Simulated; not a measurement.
One elementary step

Start structure (C2H8AlNO, closed shell), relaxed at PBE0-D4/def2-TZVP:

```xyz
13
angstrom
Al 0.4193 -0.4649 0.3878
N -0.6719 0.5552 -0.5667
C -0.5932 1.9676 -0.8628
O 1.7996 0.2090 1.1183
H 2.0601 1.1252 1.0596
C 0.0811 -2.3613 0.6263
H -1.4843 0.1299 -0.9882
H 0.2937 2.4007 -0.3926
H -1.4577 2.5274 -0.4846
H -0.5126 2.1701 -1.9381
H 0.8736 -2.9602 0.1678
H -0.8688 -2.6740 0.1855
H 0.0611 -2.6250 1.6876
```

The step: C₂H₈AlNO ([CH3][NH][Al]([CH3])[OH]) → CH₃AlO ([CH3][Al][O]) + CH₅N ([CH3][NH2]) (still joined by a long Al–N bond); bonds formed: N2–H5; bonds broken: O4–H5; bonds weakened to dative contacts: Al1–N2. Program: an electronic-structure code. Basis: def2-TZVPP and def2-QZVPP. Cores are frozen in the correlated methods. Extrapolation: Hartree–Fock as exp(−7.88 √X), correlation as X^−2.97. Energies below are by CCSD(T) at an estimated basis limit (MP2 extrapolated from triple and quadruple zeta, plus CCSD(T) − MP2 in triple zeta).

**Question.** What are the electronic barrier and the energy of the step, from the start structure to the end structure? (Judge from chemistry; the value comes from the calculation.)

**Answer.** The calculation gives: Barrier 212.1 kJ/mol; step energy 183.2 kJ/mol (uphill); reverse barrier, their difference, 28.9 kJ/mol. Barrier and step energy count from the start structure, the reverse barrier from the end structure.

The saddle point: One imaginary mode of 1075i cm⁻¹.
```json
{"pair": "N2–H5", "start (Å)": "3.23", "saddle (Å)": "1.20", "end (Å)": "1.02"}
{"pair": "Al1–N2", "start (Å)": "1.77", "saddle (Å)": "1.95", "end (Å)": "2.04"}
{"pair": "O4–H5", "start (Å)": "0.95", "saddle (Å)": "1.43", "end (Å)": "2.41"}
```

Zero-point energy (harmonic, PBE0-D4): ZPE is 272.0 kJ/mol at the start and 266.7 kJ/mol at the saddle, so the barrier goes from 212.1 to 206.8 kJ/mol.

T1 diagnostic: at most 0.019.

Labels in which every atom is bracketed show which atoms are joined, not bond orders.

For scale, one of the runs: CCSD(T)/def2-TZVPP, 278 basis functions, launched by `dft run in.yaml --threads 8 --pin off --events-out ev --progress --plain --max-ram 19148MiB`. The run took 69 s on 8 CPU threads of a Oxide Virtual Turin-like (shared host), with 7.9 GiB of host memory at its peak.
